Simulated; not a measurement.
Trial structure: Cl2H2O2Si2 (intended: SMILES Cl[Si@H]1O[Si@H](Cl)O1), force-field geometry of the drawing.

```xyz
8

Cl     2.4332     1.0165    -1.2045
Si     1.0493     0.4944     0.2787
O     -0.5077     1.1219    -0.0788
Si    -1.0493    -0.4944    -0.2787
Cl    -2.4332    -1.0165     1.2045
O      0.5077    -1.1219     0.0788
H      1.4705     0.7818     1.6581
H     -1.4705    -0.7818    -1.6581
```
Charge 0, spin multiplicity 1.

Level of theory: PBE0/def2-TZVP, restricted as run.

After 5 energy evaluations the energy has fallen by 6.96 kcal/mol and the intended bonds are there. The end point (C2h): minimum.

Final geometry:
```xyz
8

Cl     2.4326     1.0232    -1.1056
Si     1.0390     0.4886     0.2620
O     -0.4854     1.0726    -0.0753
Si    -1.0390    -0.4886    -0.2620
Cl    -2.4326    -1.0232     1.1056
O      0.4854    -1.0726     0.0753
H      1.5536     0.8152     1.5977
H     -1.5536    -0.8152    -1.5977
```

Bonds are judged by distance (1.2 times the sum of covalent radii, 1.32 for bridging hydrogen, 1.5 where pieces are held stiffly; atoms across a flat four-ring of two O, N, S or halogen bridges, and doubly bridged s-block atoms, are not joined).
